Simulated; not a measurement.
Results of a calculation; reference values are marked as such.
Fl, 114 electrons, occupied as [Rn] 5f14 6d10 7s2 7p(up 1.25, down 0.75) (fractional occupations, a model configuration). Level of theory: scalar-relativistic Kohn-Sham, LDA (Slater exchange, Perdew-Wang correlation), spin-polarised, spherical densities, point nucleus (a radial shooting solver on a logarithmic mesh with Libxc functionals). Some entries of the table are withheld. Estimate them.

orbital,occ.,eigenvalue (hartree),<r> (bohr),r(max) (bohr)
1s up,1,-7488.054,0.009361,0.004916
1s down,1,-7488.054,0.009361,0.004916
2s up,1,-1539.579,0.03945,0.03275
2s down,1,-1539.579,0.03945,0.03275
2p up,3,-1128.783,0.04061,0.03109
2p down,3,-1128.783,0.04061,0.03109
3s up,1,-414.1267,0.1035,0.09551
3s down,1,-414.1266,0.1035,0.09551
3p up,3,-305.1461,0.1145,0.1055
3p down,3,-305.1461,0.1145,0.1055
3d up,5,-243.9250,0.1060,0.08759
3d down,5,-243.9250,0.1060,0.08759
4s up,1,-119.3982,0.2210,0.2122
4s down,1,-119.3982,0.2210,0.2122
4p up,3,-84.29298,0.2513,0.2408
4p down,3,-84.29290,0.2513,0.2408
4d up,5,-61.03749,0.2597,0.2438
4d down,5,-61.03741,0.2597,0.2438
4f up,7,-39.75841,0.2459,0.2048
4f down,7,-39.75833,0.2459,0.2048
5s up,1,-31.64515,0.4344,0.4218
5s down,1,-31.64502,0.4344,0.4218
5p up,3,-19.90813,0.5084,0.4889
5p down,3,-19.90799,0.5084,0.4889
5d up,5,-11.37413,0.5722,0.5372
5d down,5,-11.37396,0.5722,0.5372
6s up,1,-6.07710,0.8768,0.8294
6s down,1,-6.07676,0.8768,0.8294
5f up,7,-3.61337,0.6729,0.5887
5f down,7,-3.61314,0.6729,0.5887
6p up,3,-2.85430,1.105,1.015
6p down,3,-2.85391,1.105,1.015
6d up,5,-0.63474,1.549,1.295
6d down,5,-0.63282,1.545,1.295
7s up,1,-0.59206,2.151,1.871
7s down,1,-0.58674,2.146,1.868
7p up,1.25,(1),3.564,2.839
7p down,0.75,(2),3.588,2.833

Answer. 
(1) 7p up eigenvalue (hartree): -0.13015
(2) 7p down eigenvalue (hartree): -0.12190

Run time: the calculation behind this needed 0.42 s (wall time) on one thread (processor not recorded).
